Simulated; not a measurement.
Values are calculated unless marked as measured or tabulated.
All-electron atom: Os II in [Xe] 4f14 5d6 6s0.75 7s0.25 (fractional occupations, a model configuration). Code: a radial shooting solver on a logarithmic mesh with Libxc functionals. Model: scalar-relativistic Kohn-Sham, PBE, spin-polarised, spherical densities, finite nucleus; open shells are filled with parallel spins first (spin-orbit coupling, left out, can overturn this in heavy ions); Fermi nuclear charge, rms radius 5.4126 fm.

X-ray form factor f0, the Fourier transform of the density (f0(0) = 75):

| sin(theta)/lambda (1/angstrom) | f0 (electrons) |
|---|---|
| 0.05 | 73.944 |
| 0.1 | 71.423 |
| 0.15 | 68.084 |
| 0.2 | 64.357 |
| 0.25 | 60.604 |
| 0.3 | 57.012 |
| 0.4 | 50.532 |
| 0.5 | 44.998 |
| 0.6 | 40.273 |
| 0.8 | 32.615 |
| 1 | 26.715 |
| 1.25 | 21.409 |
| 1.5 | 17.986 |
| 2 | 14.173 |

Run time: the calculation behind this needed 0.32 s on one thread (processor not recorded).
